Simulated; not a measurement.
Relaxation of CH₅BN₂O (10 atoms, charge 0, multiplicity 1), to a largest force component of 0.015 eV/Å in at most 40 steps.

Computed with RKS PBE0-D4/6-31G*.

```xyz
10
Properties=species:S:1:pos:R:3
N -0.282 1.003 1.778
B -0.595 0.053 0.642
N -1.874 -0.764 0.668
C -2.369 -1.606 -0.345
O -1.595 -1.793 -1.410
H 0.595 0.819 2.183
H -0.203 1.992 1.331
H 0.102 -0.035 -0.250
H -2.510 -0.602 1.532
H -3.232 -2.135 -0.292
```

Question: Where does it end, and by what steps?

Answer: The run converged. After 15 steps the energy has fallen by 2.079 eV; H7 moved furthest, 1.30 Å. The start is strongly strained (largest force component 9 eV/Å).

```json
{"step": "0", "energy less start (eV)": "0.0000", "largest force component (eV/Å)": "9.042", "accepted": "yes"}
{"step": "1", "energy less start (eV)": "-0.9669", "largest force component (eV/Å)": "4.175", "accepted": "yes"}
{"step": "2", "energy less start (eV)": "-1.1981", "largest force component (eV/Å)": "1.144", "accepted": "yes"}
{"step": "3", "energy less start (eV)": "-1.2573", "largest force component (eV/Å)": "0.330", "accepted": "yes"}
{"step": "4", "energy less start (eV)": "-1.2927", "largest force component (eV/Å)": "0.435", "accepted": "yes"}
{"step": "5", "energy less start (eV)": "-1.3411", "largest force component (eV/Å)": "1.349", "accepted": "yes"}
{"step": "6", "energy less start (eV)": "-1.5187", "largest force component (eV/Å)": "1.169", "accepted": "yes"}
{"step": "7", "energy less start (eV)": "-1.7858", "largest force component (eV/Å)": "1.806", "accepted": "yes"}
{"step": "8", "energy less start (eV)": "-1.8377", "largest force component (eV/Å)": "1.406", "accepted": "yes"}
{"step": "9", "energy less start (eV)": "-1.9876", "largest force component (eV/Å)": "0.832", "accepted": "yes"}
{"step": "10", "energy less start (eV)": "-2.0292", "largest force component (eV/Å)": "0.707", "accepted": "yes"}
{"step": "11", "energy less start (eV)": "-2.0728", "largest force component (eV/Å)": "0.241", "accepted": "yes"}
{"step": "12", "energy less start (eV)": "-2.0773", "largest force component (eV/Å)": "0.133", "accepted": "yes"}
{"step": "13", "energy less start (eV)": "-2.0782", "largest force component (eV/Å)": "0.113", "accepted": "yes"}
{"step": "14", "energy less start (eV)": "-2.0787", "largest force component (eV/Å)": "0.022", "accepted": "yes"}
{"step": "15", "energy less start (eV)": "-2.0787", "largest force component (eV/Å)": "0.007", "accepted": "yes"}
```

```xyz
10
Properties=species:S:1:pos:R:3
N -0.182 0.945 1.565
B -0.494 -0.024 0.604
N -1.827 -0.583 0.541
C -2.258 -1.537 -0.353
O -1.588 -2.049 -1.219
H 0.740 1.346 1.625
H -0.824 1.313 2.252
H 0.335 -0.396 -0.167
H -2.541 -0.279 1.190
H -3.324 -1.804 -0.200
```

Run time: 37 s on 1 thread of Intel(R) Xeon(R) 6975P-C (Granite Rapids), on a shared host, peak memory 0.19 GiB.
